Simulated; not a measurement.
Reactions of AlFH6O2Si2 (`[F][Al]([O][SiH3])[O][SiH3]`).

Calculated with an electronic-structure code (gas phase, PBE0-D4/def2-TZVP geometries, no zero-point term in ΔE). CBS: MP2 limit from def2 TZ/QZ plus the TZ coupled-cluster correction, frozen cores. This one scheme is used for every species, atoms too. For atomizations the MP2-based limit and the directly extrapolated one differ by several kJ/mol either way, and by 10 to 25 for some Ge, Se and Sn compounds, so smaller differences from it don't rank the levels. Functionals use def2-TZVPP. No spin–orbit coupling; open shells (•) take unrestricted orbitals. Spin–orbit coupling would lower the free atoms: a little for Al, F, O, Si. For Ge outer-core shells are correlated without core-valence functions, so the limit isn't a true one: a few kJ/mol of doubt a bond, and 10 to 20 or more in all where bonds break to atoms. Scalar relativity is left out up to krypton. Each species was taken in one conformer, which may not be the lowest.

| reaction | B2PLYP (kJ/mol) |
| --- | --- |
| `[F][Al]([O][SiH3])[O][SiH3]` + H₂O → `[OH][Al]([O][SiH3])[O][SiH3]` + H–F | 48 |
| `[F][Al]([O][SiH3])[O][SiH3]` + `[OH][Ge]([F])([F])[F]` → `[OH][Al]([F])[O][SiH3]` + `[F][Ge]([F])([F])[O][SiH3]` | 12 |
| `[F][Al]([O][SiH3])[O][SiH3]` + HCl → `[SiH3][O][Al]([Cl])[O][SiH3]` + H–F | 25 |
| `[F][Al]([O][SiH3])[O][SiH3]` + `[OH][Al]([OH])[SH]` → `[OH][Al]([SH])[O][SiH3]` + `[OH][Al]([F])[O][SiH3]` | -3 |
| `[F][Al]([O][SiH3])[O][SiH3]` + `[OH][GeH2][OH]` → `[OH][GeH2][O][SiH3]` + `[OH][Al]([F])[O][SiH3]` | 5 |
| `[F][Al]([O][SiH3])[O][SiH3]` + NH₃ → `[NH2][Al]([F])[O][SiH3]` + `O[SiH3]` | 65 |
| `[F][Al]([O][SiH3])[O][SiH3]` → Al• + F• + 6 H• + 2 O• + 2 Si• | 4379 |
| `[F][Al]([O][SiH3])[O][SiH3]` + `CC[SiH3]` → `CC([SiH3])[SiH3]` + `[OH][Al]([F])[O][SiH3]` | 117 |
| `[F][Al]([O][SiH3])[O][SiH3]` + `O[SiH3]` → `[SiH3][O][Al]([O][SiH3])[O][SiH3]` + H–F | 26 |
| `[F][Al]([O][SiH3])[O][SiH3]` + H₂ → `[F][AlH][O][SiH3]` + `O[SiH3]` | 132 |

Give the CCSD(T)/CBS values in the same order. (Best estimate.)

The program gave: 47, 9, 18, -3, 3, 65, 4456, 108, 20, 134 kJ/mol.

Largest T1 diagnostic: 0.018, for Al•.

Wall times of runs on species here (2 to 16 atoms): PBE0-D4/def2-TZVPP single point (21 runs), 0.05 to 6.5 s each on 2 to 8 threads, plus one NVIDIA H100 GPU for one of the runs; PBE0-D4/def2-TZVP vibrational analysis (19 runs), 0.15 s to 5 min each on 2 to 8 threads, plus one NVIDIA H100 GPU for one of the runs. They ran on various AMD EPYC, Arm Neoverse and Intel Xeon processors (where recorded). Some hosts and some GPUs were shared, so the times are rough. The program was a development build.
